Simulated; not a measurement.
CH₃AlOS, relaxed with RKS PBE-D4/def2-SVP from a rough embedded geometry. The force threshold is 0.03 eV/Å; the program also tests the step.

Charge 0, multiplicity 1. The bonds changed during the relaxation, so this is another structure than the one it started from.

Start:

```xyz
7

O     0.171    0.801   -2.119
C    -0.028    1.161   -0.936
S    -1.415    0.509    0.048
Al   -0.061   -1.061    0.945
H     0.624    1.931   -0.504
H     0.020   -2.535    0.256
H     0.690   -0.806    2.310
```

(1) How much energy does the relaxation release, and in how many steps? (Best estimate.)

(2) Which bonds change most? (Estimate.)

(3) Give the relaxed structure. (An estimate is asked.)

Results:

(1) Computed: 152.17 kJ/mol, in 19 steps, 1 of them rejected.

(2) The calculation gave: O1–Al4 from 3.593 to 1.938 Å; S3–Al4 from 2.259 to 2.415 Å; C2–S3 from 1.821 to 1.704 Å; Al4–H6 from 1.629 to 1.593 Å.

(3) The program gave:
```xyz
7

O     0.818    0.254   -0.764
C    -0.137    1.097   -0.680
S    -1.417    0.840    0.415
Al    0.162   -0.980    0.579
H    -0.114    1.998   -1.336
H    -0.371   -2.314   -0.109
H     1.058   -0.894    1.894
```
